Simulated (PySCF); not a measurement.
B(Cl)(OH)2(NH3) (BClH5NO2), SMILES N.OB(Cl)O (of its parts, which are bonded in the computed structure), neutral, multiplicity 1. Atoms are numbered in the order given.

```xyz
10

B     -0.1465    -0.4011     0.0477
Cl    -0.0487     1.5159     0.2237
O      0.1024    -1.0352     1.2812
H      0.3146    -0.3895     1.9634
O     -1.2210    -0.8823    -0.7175
H     -1.9896    -1.0241    -0.1537
N      1.1398    -0.6830    -0.9706
H      1.2892    -1.6925    -1.0526
H      1.9884    -0.2366    -0.6185
H      0.9274    -0.3012    -1.8952
```
Charge 0, spin multiplicity 1.

Geometry optimised at B3LYP-D3(BJ)/def2-SVP. The structure was generated by enumeration; whether it is a known compound was not checked. Other conformers were not sampled.

Calculation: M06-2X/def2-TZVP (PySCF).

ESP charges are fitted to the potential on shells at 1.4 to 2.0 van der Waals radii. Atomic charges (e):

```tsv
atom	Mulliken	ESP fit	IAO	meta-Löwdin	Löwdin
B1	0.26	0.71	0.48	0.43	-1.54
Cl2	-0.33	-0.42	-0.35	-0.35	0.25
O3	-0.52	-0.72	-0.66	-0.62	0.08
H4	0.34	0.39	0.37	0.35	0.20
O5	-0.52	-0.71	-0.65	-0.62	0.09
H6	0.34	0.41	0.37	0.35	0.21
N7	-0.48	-0.85	-0.48	-0.35	0.11
H8	0.30	0.42	0.30	0.27	0.20
H9	0.30	0.36	0.31	0.27	0.20
H10	0.31	0.40	0.31	0.28	0.20
```

Computed Mayer and Wiberg (Löwdin basis) orders of the bonds:
| bond | Mayer | Wiberg |
|---|---|---|
| B1–Cl2 | 1.03 | 1.68 |
| B1–O3 | 1.22 | 1.86 |
| O3–H4 | 0.87 | 0.96 |
| B1–O5 | 1.21 | 1.87 |
| O5–H6 | 0.88 | 0.96 |
| B1–N7 | 0.63 | 1.02 |
| N7–H8 | 0.89 | 0.90 |
| N7–H9 | 0.90 | 0.91 |
| N7–H10 | 0.89 | 0.90 |
